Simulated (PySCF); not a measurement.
A side-by-side comparison of computed properties.

First species: C4H7FO2Si.
InChI=1S/C4H7FO2Si/c5-4-1-2-6-8-7-3-4/h3H,1-2,8H2

Second species: C4H7FO2Si.
Numbering: `[CH3:1][O:2][C:3]1=[CH:4][Si@H:5]([F:6])[CH2:7][O:8]1` (hydrogens: H9, H10, H11 on C1; H12 on C4; H13 on Si5; H14, H15 on C7)

Levels: CAM-B3LYP/def2-SVPD for HOMO energy, LUMO energy, HOMO–LUMO gap and static isotropic polarisability; TDDFT CAM-B3LYP/def2-SVPD for lowest singlet excitation; TDA CAM-B3LYP/def2-SVPD for lowest triplet excitation (Tamm–Dancoff). Geometries: GFN2-xTB. Each structure is a single optimised conformer of the isolated species, non-relativistic unless stated; the electronic structure was computed with PySCF and density fitting.

The conformers computed, where there is a choice (atom-mapped SMILES and torsion angles):
- `[CH3:1][O:2][C:3]1=[CH:4][Si@H:5]([F:6])[CH2:7][O:8]1`: C1–O2–C3–C4 178°

The conformers of `FC1=CO[SiH2]OCC1` aren't listed.

Values for the first species:

| Property | Result |
| --- | --- |
| HOMO energy | -7.99 eV |
| LUMO energy | 0.98 eV |
| HOMO–LUMO gap | 8.97 eV |
| Lowest singlet excitation | 6.05 eV |
| Lowest triplet excitation (Tamm–Dancoff) | 4.11 eV |
| Static isotropic polarisability | 74.4 au |

(1) Estimate the same properties for the second species, and the change in each.

Results:

(1) 
```json
{"property": "HOMO energy", "first": "-7.99 eV", "second": "-7.92 eV", "second less first": "+0.07 eV"}
{"property": "LUMO energy", "first": "0.98 eV", "second": "1.08 eV", "second less first": "+0.10 eV"}
{"property": "HOMO–LUMO gap", "first": "8.97 eV", "second": "9.00 eV", "second less first": "+0.03 eV"}
{"property": "lowest singlet excitation", "first": "6.05 eV", "second": "5.94 eV", "second less first": "-0.11 eV"}
{"property": "lowest triplet excitation (Tamm–Dancoff)", "first": "4.11 eV", "second": "4.39 eV", "second less first": "+0.28 eV"}
{"property": "static isotropic polarisability", "first": "74.4 au", "second": "78.6 au", "second less first": "+4.2 au"}
```

On the first: No computed singlet falls in the visible range (750 to 380 nm, 1.65 to 3.26 eV); S1 lies 2.79 eV above its blue end. The 8 singlets span 6.05 to 7.59 eV, and their oscillator strengths add up to 0.30.

On the second: The polarisability is 11.65 Å³ as a volume (1 au = 0.148185 Å³), or 1.12 au for each of the 70 electrons. No computed singlet falls in the visible range (750 to 380 nm, 1.65 to 3.26 eV); S1 lies 2.68 eV above its blue end.

Timing: of two timed runs behind this (TDDFT CAM-B3LYP/def2-SVPD; inputs of 15 atoms), the shorter took 1.7 min of wall time and the longer 2.4 min, on one thread of Arm Neoverse N1 or Intel Xeon at 2.5 GHz. The hosts were shared, so the times are rough.
